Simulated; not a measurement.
Computed order of ionisation of astatine. At each step one electron was removed from each of the four highest sub-shells of the ion before, moves of one valence electron (up to charge 6) and the configuration listed by NIST were tried, and the lowest configuration was kept. Level of theory: Dirac Kohn-Sham, BLYP, spin-unpolarised, spherical densities, finite nucleus; Fermi nuclear charge, rms radius of each element as measured or else 0.836 A^(1/3) + 0.57 fm (a radial shooting solver on a logarithmic mesh with Libxc functionals). Sub-shells are occupied by j as written (lower j first in brackets).

species,lowest configuration found,NIST configuration,margin to the next tried (eV),IE (eV),NIST IE (eV),kind
At,"[Hg] 6p(1/2: 2, 3/2: 3)",same,-,9.313,9.318,exp.
At+,"[Hg] 6p(1/2: 2, 3/2: 2)",same,3.346,17.297,17.88,semi-emp.
At2+,"[Hg] 6p(1/2: 2, 3/2: 1)",same,3.734,26.015,26.58,semi-emp.
At3+,"[Hg] 6p(1/2: 2, 3/2: 0)",same,4.142,39.889,39.650,semi-emp.
At4+,"[Hg] 6p(1/2: 1, 3/2: 0)",same,12.232,50.622,50.390,semi-emp.
At5+,[Hg],same,12.783,75.148,72,theory
At6+,[Xe] 4f14 5d10 6s1,same,13.403,87.931,85,theory
At7+,[Xe] 4f14 5d10,same,27.713,130.88,130,theory
At8+,"[Xe] 4f14 5d(3/2: 4, 5/2: 5)",same,4.378,150.73,149,theory
At9+,"[Xe] 4f14 5d(3/2: 4, 5/2: 4)",same,4.576,171.18,169,theory
At10+,"[Xe] 4f14 5d(3/2: 4, 5/2: 3)",same,4.777,192.20,192,theory
At11+,"[Xe] 4f14 5d(3/2: 4, 5/2: 2)",same,4.981,213.76,212,theory
At12+,"[Xe] 4f14 5d(3/2: 4, 5/2: 1)",same,5.189,235.83,236,theory
At13+,"[Xe] 4f14 5d(3/2: 4, 5/2: 0)",same,5.399,263.99,263,theory

Reference values: NIST Atomic Spectra Database (exp. = measured, semi-emp. = semi-empirical, theory = theoretical value adopted there). Spin polarisation and multiplet splitting are left out, so open shells lie too high by an amount that depends on their filling.

Beside tabulated values, note that spin-unpolarised runs miss the spin-polarisation part of the exchange energy of open shells.

Time and hardware: 15 timed runs behind this took 0.17 to 3.7 s of wall time each (median 0.18 s), on one thread (processor not recorded).
